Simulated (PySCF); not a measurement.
## Ge2H3OF3

Ge2H3OF3 is a small molecule, neutral, singlet. The structure, one conformer, was relaxed in the gas phase by PBE0-D3(BJ)/def2-SVP. No frequency run checks that it is a minimum.

SMILES: [F][Ge]([F])([F])[O][GeH3]

Coordinates in Å:
```
Ge1     1.521   -0.147    0.158
O2     -0.059   -0.028    0.810
Ge3    -1.667    0.119   -0.004
F4      1.463   -0.586   -1.497
F5      2.454   -1.315    0.979
F6      2.377    1.328    0.251
H7     -2.043   -1.273   -0.531
H8     -2.599    0.597    1.112
H9     -1.535    1.144   -1.140
```

Shieldings: GIAO PBE0/pcSseg-1. Shifts are against computed references at the same level: H TMS (σ 31.27 ppm). Core levels by delta-SCF with SCAN, pcX-2 on the ionised atom and pcseg-1 elsewhere, spin-free X2C; from the vacuum level, for chosen atoms.

Q: Give the shieldings and core levels atom by atom.

A: 
| atoms | bonded to | σ (ppm) | δ (ppm) | core level (eV) |
| --- | --- | --- | --- | --- |
| Ge1 | 3 F + 1 O | 1442.0 | - | - |
| O2 | 2 Ge | 308.0 | - | 1s 538.61 |
| Ge3 | 1 O + 3 H | 1381.3 | - | - |
| F4 | 1 Ge | 335.3 | - | 1s 692.66 |
| F5 | 1 Ge | 338.6 | - | 1s 692.71 |
| F6 | 1 Ge | 335.7 | - | 1s 692.66 |
| H7 H8 H9 | 1 Ge | 25.86 | 5.41 | - |

Values are those of this one static structure, with the three H of a rotating XH3 group averaged; atoms that internal rotation interchanges would show their mean in an NMR spectrum.

Q: By CAM-B3LYP/def2-SVPD (TDDFT singlets, Tamm-Dancoff triplets, ionisation by delta-SCF), where does absorption start, and what does vertical ionisation take?

A: The lowest singlet lies at 6.87 eV (f 0.009), the strongest of the first 6 at 8.61 eV (f 0.110), the lowest triplet at 6.41 eV; vertical ionisation takes 12.02 eV.

Shieldings and excitations lack spin-orbit coupling, which matters at and next to atoms heavier than Zn.

Timing: 3 timed runs behind this (inputs of 9 atoms) took 26 s to 2.7 min of wall time each, on one thread of Intel Xeon Platinum 8259CL. Among them: PBE0/pcSseg-1 NMR shielding, 26 s; TDDFT CAM-B3LYP/def2-SVPD, 2.7 min. This isn't a like-for-like benchmark. The hosts were shared with other jobs, which can slow a run.
